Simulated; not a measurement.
The numbers below are computed, except where a source is named.
The dubnium ion Db4+, configuration [Rn] 5f14 6d1 (the NIST ground configuration).

Code: a radial shooting solver on a logarithmic mesh with Libxc functionals. Model: scalar-relativistic Kohn-Sham, HCTH/407, spin-unpolarised, spherical densities, finite nucleus; Fermi nuclear charge, rms radius 5.96 fm (estimated from 0.836 A^(1/3) + 0.57 fm).

Energy parts (hartree):
total: -39463.7494
kinetic: 49654.5572
electron-nucleus: -102719.0415
Hartree: 14222.0849
exchange-correlation: -621.3501

Orbitals (lengths in bohr, moments of r in powers of bohr; r(90%) holds 90 % of the orbital's charge):
orbital  occ.  eigenvalue (hartree)  r(90%)       <r^4>
1s          2             -5939.537  0.0208   9.328e-08
2s          2             -1174.135  0.0730  0.00001186
2p          6             -921.0600  0.0742  0.00001275
3s          2             -309.8751   0.177   0.0004179
3p          6             -241.5890   0.191   0.0005649
3d         10             -194.2211   0.181   0.0004467
4s          2             -86.09531   0.367    0.007933
4p          6             -63.90811   0.408     0.01201
4d         10             -45.84756   0.431     0.01463
4f         14             -28.17294   0.428     0.01403
5s          2             -21.78229   0.725      0.1223
5p          6             -14.54251   0.835      0.2143
5d         10              -8.18878   0.975      0.3938
5f         14              -2.37187    1.37       1.591
6s          2              -4.57523    1.56       2.608
6p          6              -2.81411    1.97       6.534
6d          1              -1.40876    2.88       28.56

The highest occupied level is 6d at -38.334 eV. For comparison, the ionisation energy in NIST's Atomic Spectra Database is 43 eV (theoretical). In exact Kohn-Sham theory the highest level is minus the ionisation energy, but local and semilocal functionals leave it too shallow, through self-interaction and a potential that decays too fast; potentials with the right tail come closer. The electron density at the nucleus is 2.135e+07 e/bohr^3 (large components only).

Beside tabulated values, note that spin-unpolarised runs miss the spin-polarisation part of the exchange energy of open shells, and scalar-relativistic runs lack spin-orbit coupling.

Time and hardware: the calculation behind this needed 0.18 s of wall time on one thread (processor not recorded).
